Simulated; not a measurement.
CH6OSSi2 can be A, `CS[Si]O[SiH3]`, or B, `SC1O[SiH2][SiH2]1`.

Calculated with an electronic-structure code (gas phase, PBE0-D4/def2-TZVP geometries, no zero-point term in ΔE). CBS: MP2 limit from def2 TZ/QZ plus the TZ coupled-cluster correction, frozen cores. DFT in def2-TZVPP. B3LYP here is the variant with VWN-RPA as its local correlation; programs differ in this. One conformer a species, not always the lowest.

Which is lower in electronic energy at CCSD(T)/CBS, and by how much? (Best estimate.)

Computed: A, by 225.5 kJ/mol.

Give E(B) − E(A) in kJ/mol with PBE0-D4, PBE-D4, MP2/def2-TZVPP, HF/def2-TZVPP, B3LYP, B3LYP-D4, r2SCAN-D4. (An estimate is asked.)

The program gave: PBE0-D4 206.0, PBE-D4 205.0, MP2/def2-TZVPP 226.9, HF/def2-TZVPP 251.0, B3LYP 238.0, B3LYP-D4 234.5, r2SCAN-D4 214.1. None reverses the order clearly.

Largest T1 diagnostic: 0.014.

The D4 term adds −3.5 kJ/mol with B3LYP and −1.5 kJ/mol with PBE0; it sums over pairs of atoms, weighted by their polarisabilities, and B3LYP, whose exchange is more repulsive, gets the larger term. In def2-TZVPP, CCSD(T) changes the Hartree–Fock value by −25.6 kJ/mol (the triples alone add −3.7 kJ/mol) and MP2 changes it by −24.1 kJ/mol.

Wall times of runs on species here (11 atoms): PBE-D4/def2-TZVPP single point (2 runs), 2.2 to 3.3 s each; CCSD(T)/def2-TZVPP single point (2 runs), 1.7 to 3.6 min each. They ran on 4 threads of Arm Neoverse V1 or Intel Xeon Platinum 8488C. The hosts were shared, and the program was a development build.
